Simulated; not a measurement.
`CC([SiH3])[TeH]` + `C#CCCCl` → `C#CC[TeH]` + `CC([SiH3])CCl`  (formal exchange of groups at a Te–C bond)

Computed with an electronic-structure code on PBE0-D4/def2-TZVP structures; ΔE is electronic, products minus reactants. CCSD(T)/CBS is the MP2 limit (def2-TZVPP, def2-QZVPP) plus CCSD(T) − MP2 in def2-TZVPP, frozen cores. DFT in def2-TZVPP. B3LYP here is the variant with VWN-RPA as its local correlation; programs differ in this. Elements past krypton have def2 core potentials. For Te outer-core shells are correlated without core-valence functions, which leaves a few kJ/mol of doubt a bond. Each species was taken in one conformer, which may not be the lowest.

| level | ΔE (kcal/mol) | difference from CCSD(T)/CBS |
| --- | --- | --- |
| PBE-D4 | 0.7 | -1.7 |
| PBE0-D4 | 1.2 | -1.2 |
| B3LYP-D4 | 0.8 | -1.6 |
| ωB97M-V | 1.4 | -1.0 |
| B2PLYP | 1.4 | -1.0 |
| PBE | 0.7 | -1.7 |
| r2SCAN | 0.9 | -1.5 |
| PBE0 | 1.2 | -1.2 |
| HF/def2-TZVPP | 2.2 | -0.2 |
| MP2/def2-TZVPP | 2.3 | -0.1 |
| SCS-MP2/def2-TZVPP | 2.2 | -0.2 |
| CCSD(T)/def2-TZVPP | 2.0 | -0.4 |
| MP2/def2-QZVPP | 2.5 | 0.1 |
| SCS-MP2/def2-QZVPP | 2.5 | 0.1 |
| HF/CBS(def2) | 2.2 | -0.2 |
| MP2/CBS(def2) | 2.7 | 0.3 |
| CCSD(T)/CBS | 2.4 | 0 |

Largest T1 diagnostic among the species: 0.011.

CCSD(T)/CBS has its own doubt, a few kJ/mol and more with outer-core shells, so smaller differences from it don't rank the levels.

Wall-clock times of runs on species here (8 to 14 atoms): PBE-D4/def2-TZVPP single point (4 runs), 2.4 to 3 s each; CCSD(T)/def2-TZVPP single point (4 runs), 1.7 to 11 min each. They ran on 2 to 4 threads of Arm Neoverse V1 or Arm Neoverse V2. The hosts were shared, so the times are rough. The program was a development build.
